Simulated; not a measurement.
Species: C4H4OS, SMILES `c1cscc1O` (H–O–C–C torsion 0°) (charge 0, multiplicity 1), formula C4H4OS.

**Question.** How many basis functions does frozen-core CCSD(T)/cc-pVTZ // PBE0-D3(BJ)/def2-TZVP use, how many core orbitals are frozen, and how many electrons are correlated?

**Answer.** 240 basis functions and 10 frozen orbitals, which leaves 32 correlated electrons. Core time is of the order of minutes.
